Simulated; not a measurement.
The gradient vanishes at this geometry of In2H4 (point group D2h).

```xyz
6

In     0.0000     0.0000    -1.4174
In     0.0000     0.0000     1.4174
H      1.4847     0.0000    -2.3469
H     -1.4847     0.0000    -2.3469
H      1.4847     0.0000     2.3469
H     -1.4847     0.0000     2.3469
```
Charge 0, spin multiplicity 1.

A frequency calculation with PBE/def2-TZVP with def2 ECPs, restricted as run follows. What does it show?

First-order saddle, 175i cm⁻¹. Modes (cm⁻¹): 175i, 152, 230, 347, 380, 460, 561, 628, 1682, 1695, 1696, 1701. The lowest imaginary mode moves mainly H4, H3, H6, H5. Stepping along it and relaxing lowers the energy by 2.79 kcal/mol: the network is kept, and the end is three-dimensional, 5 bonds (2 In with 3 neighbours), SMILES [InH2][InH2] (that point against this one: In–In 2.78 against 2.83 Å; H–In–In–H torsions 90° against 0/180°), and the point group is then D2d (minimum). Spin–orbit coupling is left out, which matters for heavy atoms.
